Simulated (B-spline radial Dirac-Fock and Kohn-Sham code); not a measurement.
Calculated with a B-spline atomic structure program, using relativistic Hartree-Fock (Dirac-Fock) wave functions, averaged over the configuration.

Q: This computed X-ray form factor belongs to an atom or ion in its tabulated ground configuration. Which?

```
sin θ/λ (Å⁻¹)      f₀
          0.1  15.905
         0.15  15.787
          0.2  15.625
         0.35  14.900
          0.5  13.895
          0.6  13.126
          0.8  11.513
          2.5   4.743
            3   3.800
```

A: Zr²⁴⁺, with 16 electrons in [Ne] 3s2 3p4. f₀ tends to the number of electrons as s goes to zero, which the first rows give only roughly, and the rate of fall reflects the nuclear charge, 40.

Q: This computed X-ray form factor belongs to an atom or ion in its tabulated ground configuration. Which?

```csv
sin θ/λ (Å⁻¹),f₀
0.15,15.940
0.35,15.680
0.7,14.784
0.8,14.444
0.9,14.076
1.8,10.312
2.5,7.962
3,6.826
4,5.385
```

A: Ho⁵¹⁺, with 16 electrons in [Ne] 3s2 3p4. f₀ tends to the number of electrons as s goes to zero, which the first rows give only roughly, and the rate of fall reflects the nuclear charge, 67.

Q: This computed X-ray form factor belongs to an atom or ion in its tabulated ground configuration. Which?

```tsv
sin θ/λ (Å⁻¹)	f₀
0.05	84.686
0.08	84.202
0.11	83.506
0.21	79.819
0.33	73.384
1.6	27.439
2	21.482
3.15	13.353
3.96	10.857
```

A: Lr¹⁸⁺, with 85 electrons in [Xe] 4f14 5d10 5f5 6s2. f₀ tends to the number of electrons as s goes to zero, which the first rows give only roughly, and the rate of fall reflects the nuclear charge, 103.

Q: This computed X-ray form factor belongs to an atom or ion in its tabulated ground configuration. Which?

```tsv
sin θ/λ (Å⁻¹)	f₀
0.05	15.998
0.15	15.984
0.25	15.955
0.3	15.935
1	15.301
1.1	15.161
1.6	14.316
3	11.308
5	7.797
```

A: Ds⁹⁴⁺, with 16 electrons in [Ne] 3s2 3p4. f₀ tends to the number of electrons as s goes to zero, which the first rows give only roughly, and the rate of fall reflects the nuclear charge, 110.
